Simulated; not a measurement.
Results of a calculation; reference values are marked as such.
Q: Coulomb parameter of the 3d shell of neutral cobalt in the model configuration [Ar] 3d5 4s2 4p2, as a second difference U = [E(n + 0.5) + E(n - 0.5) - 2 E(n)] / (0.5)^2 with all orbitals relaxed. "Bare": the charge of the atom changes with n. "Screened": the 4p shell takes up the change at fixed total charge, which measures U(3d,3d) + U(4p,4p) - 2 U(3d,4p). Level of theory: scalar-relativistic Kohn-Sham, PBE, spin-unpolarised, spherical densities, point nucleus (a radial shooting solver on a logarithmic mesh with Libxc functionals). Estimate both.

A: U(bare) = 15.094 eV, U(screened by 4p) = 6.794 eV, against the Slater integral F0(3d,3d) = 27.506 eV with frozen orbitals. The step up makes a negative ion, whose loosely bound charge lowers the bare value.

Timing: 5 timed runs behind this took 0.09 to 0.13 s of wall time each (median 0.12 s), on one thread (processor not recorded).
